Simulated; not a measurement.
Series: H-ended Si nanodots. Isolated molecules, 0 K electronic values unless said otherwise. Each species was relaxed from one start; no search for lower structures was made at this level. Strings in code marks are SMILES.

All values below come from CAM-B3LYP-D3(BJ)/def2-SVP // PBE-D3(BJ)/def2-SVP run with an electronic-structure code. All candidates: neutral, multiplicity 1.

| Property | Value |
|---|---|
| LUMO | 0.03 eV |
| HOMO | -9.02 eV |
| HOMO–LUMO gap | 9.04 eV |

Q: Identify which member has these values.
A. Si14H20 nanodot `[SiH2]1[SiH]2[SiH2][SiH]3[SiH]4[SiH2][SiH]5[SiH2][SiH]([SiH]14)[SiH]([SiH2]2)[SiH]3[SiH2]5`
B. Si26H32 nanodot
C. Si10H16 nanodot `[SiH2]1[SiH]2[SiH2][SiH]3[SiH2][SiH]1[SiH2][SiH]([SiH2]2)[SiH2]3`
D. Si17H36 nanodot

A: C, Si10H16 nanodot `[SiH2]1[SiH]2[SiH2][SiH]3[SiH2][SiH]1[SiH2][SiH]([SiH2]2)[SiH2]3`. The others give Si17H36 nanodot: -0.26 eV, -8.55 eV, 8.29 eV; Si26H32 nanodot: -0.33 eV, -8.18 eV, 7.85 eV; Si14H20 nanodot `[SiH2]1[SiH]2[SiH2][SiH]3[SiH]4[SiH2][SiH]5[SiH2][SiH]([SiH]14)[SiH]([SiH2]2)[SiH]3[SiH2]5`: -0.07 eV, -8.43 eV, 8.36 eV
